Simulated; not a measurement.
Series InCl2X: binding per atom (eV) at several levels, gas phase, relaxed structures. Core potentials for I, In in the def2 sets, no spin–orbit coupling. Binding counts from free atoms in the multiplicity of their measured ground term, without zero-point energy. A dash marks a value that wasn't run or was left out as unsound. The structures are stationary points that may keep the symmetry of their start. Correlated methods freeze inner cores and use unrestricted references for open shells.

```tsv
species	state	geometry	PBE-D4/def2-SVP	PBE-D4/def2-TZVP	r2SCAN-D4/def2-TZVP	PBE0-D4/def2-SVP	MP2/def2-TZVP	CCSD(T)/def2-TZVPP
InCl2F	singlet	r2SCAN-D4/def2-SVP	2.80	2.83	2.80	2.69	2.82	2.67
InCl2Br (InBrCl2)	singlet	r2SCAN-D4/def2-SVP	2.49	2.51	2.52	2.45	2.51	2.39
InCl2(CN) (InCNCl2)	singlet	PBE0-D4/def2-SVP	3.82	3.82	3.66	3.66	3.73	3.54
InCl2(NH2) (InNCl2H2)	singlet	PBE0-D4/def2-SVP	2.94	2.98	2.92	2.87	2.86	2.83
InCl2(CCH) (C2HCl2In)	singlet	r2SCAN-D4/def2-SVP	3.83	3.82	3.73	3.74	3.76	3.62
InCl2Me (CH3Cl2In)	singlet	r2SCAN-D4/def2-SVP	3.27	3.27	3.26	3.24	3.18	3.17
InCl2(vinyl) (C2H3Cl2In)	singlet	r2SCAN-D4/def2-SVP	3.71	3.70	3.64	3.65	3.58	3.53
InCl2(nPr) (C3H7Cl2In)	singlet	r2SCAN-D4/def2-SVP	3.78	3.76	3.71	3.74	3.62	–
InCl2(OiPr) (C3H7Cl2InO)	singlet	PBE0-D4/def2-SVP	3.87	3.84	3.79	3.80	3.71	–
```

(1) Estimate the rows for InCl2H (InHCl2) (singlet, r2SCAN-D4/def2-TZVP geometry); InCl2I (InICl2) (singlet, PBE0-D4/def2-SVP geometry); InCl2(OH) (InCl2OH) (singlet, PBE0-D4/def2-SVP geometry); InCl2(SiH3) (InSiH3Cl2) (singlet, PBE0-D4/def2-SVP geometry).

(1) 
```tsv
species	state	geometry	PBE-D4/def2-SVP	PBE-D4/def2-TZVP	r2SCAN-D4/def2-TZVP	PBE0-D4/def2-SVP	MP2/def2-TZVP	CCSD(T)/def2-TZVPP
InCl2H (InHCl2)	singlet	r2SCAN-D4/def2-TZVP	2.36	2.39	2.42	2.34	2.35	2.33
InCl2I (InICl2)	singlet	PBE0-D4/def2-SVP	2.39	2.40	2.41	2.35	2.41	2.28
InCl2(OH) (InCl2OH)	singlet	PBE0-D4/def2-SVP	2.97	3.01	2.97	2.87	2.97	2.87
InCl2(SiH3) (InSiH3Cl2)	singlet	PBE0-D4/def2-SVP	2.71	2.72	2.75	2.69	2.64	2.66
```

Time and hardware: 152 timed runs behind this (inputs of 4 to 14 atoms) took 0.4 s to 2.4 min of wall time each (median 4.8 s), on 2 to 4 threads of various AMD EPYC, Arm Neoverse and Intel Xeon processors, plus one NVIDIA H100 GPU for 8 of the runs. Among them: PBE-D4/def2-SVP single point (13 runs, 4 to 14 atoms), 0.4 to 6.5 s each on 2 to 4 threads; CCSD(T)/def2-TZVPP single point (13 runs, 4 to 8 atoms), 3.2 s to 2.4 min each on 2 to 4 threads, plus one NVIDIA H100 GPU for one of the runs. Each time covers all that its run computed. The hosts and some GPUs were shared, so the times are rough. The program was a development build.
